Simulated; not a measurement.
The promethium ion Pm4+, configuration [Xe] 4f2 5d1 (not the ground configuration).

All-electron calculation, scalar-relativistic Kohn-Sham, r2SCAN, spin-polarised, spherical densities, finite nucleus; open shells are filled with parallel spins first (spin-orbit coupling, left out, can overturn this in heavy ions); meta-GGA in the generalised Kohn-Sham scheme; Fermi nuclear charge, rms radius 4.962 fm. Program: a radial shooting solver on a logarithmic mesh with Libxc functionals.

Energy parts (Ry):
part                       energy
total                 -20035.1074
kinetic                21369.8856
electron-nucleus      -48463.4778
Hartree                 7512.3280
exchange-correlation    -453.8433

Orbitals (lengths in bohr, moments of r in powers of bohr; <r^-3> diverges for s and p1/2; r(90%) holds 90 % of the orbital's charge):
orbital  occ.  eigenvalue (Ry)  <r^-3>      <r^4>      <r^2>  r(90%)
1s down     1        -3318.386       -  1.419e-06  0.0007320  0.0419
1s up       1        -3318.385       -  1.419e-06  0.0007320  0.0419
2s up       1        -544.8798       -  0.0002299    0.01156   0.153
2s down     1        -544.8733       -  0.0002299    0.01156   0.153
2p up       3        -486.8148    9576  0.0001701   0.009269   0.142
2p down     3        -486.8098    9576  0.0001701   0.009268   0.142
3s up       1        -123.2152       -   0.009050    0.07735   0.382
3s down     1        -123.1421       -   0.009034    0.07729   0.381
3p up       3        -104.8870    1971   0.009484    0.07751   0.387
3p down     3        -104.8131    1973   0.009464    0.07743   0.387
3d up       5        -79.75802   267.0   0.007742    0.06576   0.369
3d down     5        -79.69672   267.3   0.007717    0.06567   0.368
4s up       1        -28.48098       -     0.2211     0.3911   0.844
4s down     1        -28.29033       -     0.2213     0.3912   0.844
4p up       3        -22.38026   437.6     0.2856     0.4386   0.901
4p down     3        -22.18920   437.2     0.2862     0.4389   0.901
4d up       5        -13.71962   50.29     0.4431     0.5257    1.01
4d down     5        -13.52662   50.20     0.4457     0.5267    1.01
5s up       1         -6.69501       -      5.954      2.040    1.92
5s down     1         -6.56949       -      6.039      2.054    1.93
5p up       3         -5.03841   74.49      9.642      2.575    2.17
5p down     3         -4.91757   73.87      9.712      2.584    2.18
4f up       2         -4.36433   7.247      1.556     0.8493    1.36
4f down     0         -4.17302   7.209      1.601     0.8598    1.37
5d up       1         -2.85892   6.264      27.47      4.241    2.84
5d down     0         -2.72290   6.372      27.21      4.204    2.82

The highest occupied level is 5d up at -38.898 eV. The configuration is held as typed, so some empty levels lie below it. Summed over all electrons, <r^2> = 35.54 bohr^2, which gives a Langevin (diamagnetic) susceptibility term of -28.2 x 10^-6 cm^3/mol. The electron density at the nucleus is 5.137e+05 e/bohr^3 (large components only). Spin moment in Bohr magnetons: 3. The spin density at the nucleus is -1.450 e/bohr^3 (1s 0.021, 2s -0.507, 3s -5.138, 4s 1.142, 5s 3.032).

Time and hardware: the run behind this took 0.26 s (wall time) on one thread (processor not recorded).
